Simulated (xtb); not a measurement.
H₂Al₂F₄O₂, singlet, from a rough starting geometry (GFN-xTB shapes and energies of metal compounds can be far from the true ones).

xtb was given this input:
```
$ xtb mol.xyz --gfn 2 --opt vtight --json

# file mol.xyz
10

Al     1.31218456     0.17057042     0.02308613
Al    -1.33902368    -0.14675887     0.03876082
O     -0.16586235     1.20678338    -0.05044055
H     -0.25509435     2.15783883    -0.01189231
F      2.08818447     0.24421302     1.47528406
F      2.12942380     0.20219765    -1.42444329
O      0.15386207    -1.18406203    -0.03095103
H      0.27420503    -2.14771408     0.00089158
F     -2.08560723    -0.27001709     1.45618790
F     -2.10493526    -0.17716177    -1.35130465
```

**Question.** Estimate the dipole moment that GFN2-xTB in xtb returns for this input.

**Answer.** 0.00 D

**Question.** Give the total energy at the end of the optimisation at the level GFN2-xTB.

**Answer.** -30.7602 Eh

**Question.** Estimate the HOMO-LUMO gap that GFN2-xTB returns for this input.

**Answer.** 7.42 eV
